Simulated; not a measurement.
Reactions of `B[SiH2]C(F)Cl`.

Program: an electronic-structure code. Geometries: PBE0-D4/def2-TZVP. ΔE: electronic, gas phase. CCSD(T)/CBS is the MP2 limit (def2-TZVPP, def2-QZVPP) plus CCSD(T) − MP2 in def2-TZVPP, frozen cores. This one scheme is used for every species, atoms too. DFT in def2-TZVPP. Open shells (•) are unrestricted, without spin–orbit coupling. Spin–orbit coupling would lower the free atoms: a little for B, C, Cl, F, Si. Elements past krypton have def2 core potentials. For I outer-core shells are correlated without core-valence functions, so the limit isn't a true one: a few kJ/mol of doubt a bond, and 10 to 20 or more in all where bonds break to atoms. Each species was taken in one conformer, which may not be the lowest. Close contacts that the SMILES don't draw, and that count in the energies: I···B 2.50 Å in `BCI`.

```json
{"reaction": "`B[SiH2]C(F)Cl` + `COCF` → `B[SiH2]COC` + `FC(F)Cl`", "r2SCAN-D4 (eV)": "-0.01"}
{"reaction": "`B[SiH2]C(F)Cl` + `C=N` → `B[SiH2]N=C` + `FCCl`", "r2SCAN-D4 (eV)": "-0.55"}
{"reaction": "`B[SiH2]C(F)Cl` + `OC(F)[SiH3]` → `O[SiH2]C(F)Cl` + `BC(F)[SiH3]`", "r2SCAN-D4 (eV)": "-1.98"}
{"reaction": "`B[SiH2]C(F)Cl` → `FB(Cl)C[SiH3]`", "r2SCAN-D4 (eV)": "-4.76"}
{"reaction": "`B[SiH2]C(F)Cl` + `NCS` → `BNCS` + `FC([SiH3])Cl`", "r2SCAN-D4 (eV)": "-1.89"}
{"reaction": "`B[SiH2]C(F)Cl` + H₂ → `B[SiH2]CF` + HCl", "r2SCAN-D4 (eV)": "-0.68"}
{"reaction": "`B[SiH2]C(F)Cl` → B• + C• + Cl• + F• + 5 H• + Si•", "r2SCAN-D4 (eV)": "33.71"}
{"reaction": "`B[SiH2]C(F)Cl` + `N[SiH2]F` → `B[SiH2]N[SiH2]F` + `FCCl`", "r2SCAN-D4 (eV)": "-0.69"}
{"reaction": "`B[SiH2]C(F)Cl` + `CCI` → `BCI` + `C[SiH2]C(F)Cl`", "r2SCAN-D4 (eV)": "-1.06"}
{"reaction": "`B[SiH2]C(F)Cl` + CH₄ → `C[SiH2]C(F)Cl` + BH₃", "r2SCAN-D4 (eV)": "-0.11"}
```

**Question.** Give the CCSD(T)/CBS values in the same order. (An estimate is asked.)

**Answer.** Computed: 0.04, -0.53, -1.97, -4.73, -1.86, -0.75, 33.41, -0.67, -1.02, -0.16 eV.

Largest T1 diagnostic: 0.014, for B•.

Wall-clock times of runs on species here (2 to 14 atoms): PBE0-D4/def2-TZVPP single point (24 runs), 0.05 to 4.1 s each; r2SCAN-D4/def2-TZVPP single point (24 runs), 0.2 to 6 s each; CCSD(T)/def2-QZVPP single point (6 runs), 0.15 to 21 s each; PBE0-D4/def2-TZVP relaxation (23 runs), 0.15 to 72 s each; CCSD(T)/def2-TZVPP single point (24 runs), 0.1 s to 4.7 min each; PBE0-D4/def2-TZVP vibrational analysis (19 runs), 0.15 s to 2.9 min each. They ran on 2 to 4 threads of various AMD EPYC, Arm Neoverse and Intel Xeon processors (where recorded). Some hosts were shared, so the times are rough. The program was a development build.
